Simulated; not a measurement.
Saddle point of CH6O2SSi, closed shell (CH₆O₂SSi ([CH3][Si]([OH])([OH])[SH]) → SiH₂SO₂ ([OH][Si]([OH])[S]) + CH₄; bonds formed: C2–H4; bonds broken: Si1–C2, S3–H4), PBE0-D4/def2-TZVP structure:

```xyz
11
angstrom
Si -0.6541 0.2418 0.3507
C 1.0211 -0.0780 -0.8407
S -1.9265 0.8073 -1.0957
H -0.2284 0.2814 -1.2889
O -0.0279 1.2751 1.4388
O -0.8660 -1.1746 1.1431
H 1.6551 0.7903 -0.6737
H 1.1189 -0.3933 -1.8860
H 1.3494 -0.9370 -0.2494
H 0.1229 0.9150 2.3157
H -1.5645 -1.7280 0.7859
```

Energies are electronic, without zero-point energy. Barriers and step energies count from the start structure reached by relaxing down the imaginary mode; all methods use the PBE0-D4 structures, on which another method's saddle can fall below an end. Program: an electronic-structure code. Basis: def2-TZVPP, with def2-QZVPP for the basis limit. Cores are frozen in the correlated methods. B3LYP uses VWN-RPA correlation. Extrapolation: Hartree–Fock as exp(−7.88 √X), correlation as X^−2.97.

```tsv
method	barrier (kcal/mol)	step energy (kcal/mol)
SPW92	40.42	23.83
PBE-D4	?	18.71
BLYP-D4	49.30	15.85
r2SCAN-D4	47.21	19.72
B97M-V	49.27	17.39
PBE0-D4	48.94	21.34
B3LYP-D4	52.39	18.29
r2SCAN0-D4	50.27	21.55
BHLYP-D4	?	20.86
CAM-B3LYP-D4	54.58	20.56
wB97X-V	54.24	22.04
wB97M-V	52.77	20.60
B2PLYP	52.63	18.09
PBE-QIDH	51.64	22.10
RPA on PBE	54.15	18.91
HF	?	19.16
MP2	51.02	19.45
CCSD	56.82	20.54
CCSD(T)	53.86	19.96
```

**Question.** Fill in the withheld barriers. (To be estimated.)

**Answer.** Computed: PBE-D4 44.63; BHLYP-D4 57.72; HF 67.54 kcal/mol. Each is the energy of the saddle less that of the start structure, by the same method.

For comparison, the barrier by CCSD(T) at an estimated basis limit (MP2 extrapolated from triple and quadruple zeta, plus CCSD(T) − MP2 in triple zeta) is 52.76 kcal/mol.

T1 diagnostic: at most 0.013.

Labels in which every atom is bracketed show which atoms are joined, not bond orders.

For scale, one of the runs: CCSD(T)/def2-TZVPP, 261 basis functions, launched by `dft run in.yaml --threads 8 --pin off --events-out ev --progress --plain --max-ram 19148MiB`. Time: 78 s of wall clock on 8 CPU threads of an Intel Xeon Platinum 8488C; the host was shared. Peak host memory: 6.2 GiB.
